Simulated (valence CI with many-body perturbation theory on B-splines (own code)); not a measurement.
**Cf⁹³⁺: calculated level list**

Level of theory: configuration interaction combined with many-body perturbation theory (CI+MBPT): three valence electrons over a frozen Dirac-Fock core [He], radial functions for each j: 11 s, 11 p, 9 d, 7 f, 5 g, 2 h, 1 i, with the one-electron correlation potential Σ1 (screened to all orders), the two-electron term Σ2, the three-electron term Σ3, Breit, model QED; selected single and double excitations, second order for the rest (own B-spline code, finite nucleus).

The last digits are not significant, and no measured levels were compared; by estimate large intervals hold to a few tenths of a per cent, small ones and those within an open d or f shell to about a per cent.

Levels 91 to 118 of 118, with energies above the lowest level, (2s^2 2p1/2) J=1/2. "Leading %" is the weight of the configuration and term that name the level; weights of strongly mixed levels are sums over their largest components and can fall short. In the jj column 3d3/2^4 stands for four electrons in 3d with j = 3/2.

```csv
No.,Configuration,Term,J,E (eV),Leading %,Second component,g,Leading jj
91,2s²4d,²D,5/2,29444,98,,1.185,2s^2 4d5/2 (98 %)
92,2s²4f,²F°,5/2,29461,96,,0.848,2s^2 4f5/2 (96 %)
93,2s2p3d,²D°,5/2,29467,27,21 % 2s2p3d ⁴P°,1.233,2s 2p3/2 3d5/2 (66 %)
94,2p²3p,⁴S°,3/2,29474,33,27 % 2p²3p ²D°,1.392,2p1/2 2p3/2 3p3/2 (96 %)
95,2s2p3d,⁴D°,7/2,29481,56,32 % 2s2p3d ²F°,1.266,2s 2p3/2 3d5/2 (95 %)
96,2p²3p,²D°,5/2,29489,45,12 % 2s2p3d ⁴P°,1.197,2p1/2 2p3/2 3p3/2 (67 %)
97,2s2p3d,²D°,3/2,29497,36,31 % 2s2p3d ²P°,1.182,2s 2p3/2 3d5/2 (91 %)
98,2p²3d,⁴F,5/2,29506,50,40 % 2p²3d ²F,0.928,2p1/2 2p3/2 3d3/2 (99 %)
99,2p²3d,⁴F,3/2,29509,43,25 % 2p²3d ²P,0.913,2p1/2 2p3/2 3d3/2 (99 %)
100,2s2p3d,²P°,1/2,29511,43,41 % 2p²3p ²P°,0.716,2s 2p3/2 3d5/2 (52 %)
101,2p²3d,²G,7/2,29520,58,24 % 2p²3d ²F,0.961,2p1/2 2p3/2 3d3/2 (99 %)
102,2p²3d,⁴D,1/2,29522,76,16 % 2p²3d ²P,0.295,2p1/2 2p3/2 3d3/2 (100 %)
103,2s²4f,²F°,7/2,29527,86,8 % 2s2p3d ²F°,1.129,2s^2 4f7/2 (86 %)
104,2p²3p,²P°,1/2,29533,47,37 % 2s2p3d ²P°,0.676,2p1/2 2p3/2 3p3/2 (54 %)
105,2p²3d,²D,5/2,29541,38,30 % 2p²3d ²F,1.087,2p1/2 2p3/2 3d3/2 (99 %)
106,2s2p4p,⁴P,3/2,29542,30,26 % 2s2p4p ⁴D,1.355,2s 2p1/2 4p3/2 (99 %)
107,2p²3d,²D,3/2,29549,47,19 % 2p²3d ²P,1.066,2p1/2 2p3/2 3d3/2 (99 %)
108,2p²3d,²P,1/2,29565,40,29 % 2p²3d ⁴P,1.458,2p1/2 2p3/2 3d3/2 (99 %)
109,2s2p4d,⁴F°,3/2,29568,57,16 % 2s2p4d ²D°,0.690,2s 2p1/2 4d3/2 (99 %)
110,2s2p4p,²D,5/2,29582,43,40 % 2s2p4p ⁴D,1.286,2s 2p1/2 4p3/2 (100 %)
111,2s2p4p,²D,3/2,29584,39,26 % 2s2p4p ²P,1.254,2s 2p1/2 4p3/2 (99 %)
112,2s2p4p,²P,1/2,29585,44,21 % 2s2p4p ²S,1.370,2s 2p1/2 4p3/2 (98 %)
113,2s2p3d,²F°,7/2,29601,63,13 % 2s2p3d ⁴F°,1.153,2s 2p3/2 3d5/2 (87 %)
114,2s2p4d,²F°,5/2,29606,38,36 % 2s2p4d ⁴F°,0.971,2s 2p1/2 4d3/2 (99 %)
115,2s2p4d,²D°,3/2,29609,19,19 % 2s2p3d ²P°,1.060,2s 2p1/2 4d3/2 (69 %)
116,2s2p3d,²D°,5/2,29614,61,22 % 2s2p3d ²F°,1.131,2s 2p3/2 3d5/2 (98 %)
117,2s2p4d,⁴D°,1/2,29617,51,43 % 2s2p4d ²P°,0.479,2s 2p1/2 4d3/2 (99 %)
118,2s2p3d,²P°,3/2,29623,42,8 % 2s2p4d ²D°,1.186,2s 2p3/2 3d5/2 (69 %)
```

Time and hardware: the calculation behind this took 2.3 min on one thread of Arm Neoverse V1. The host was shared, so the time is rough.
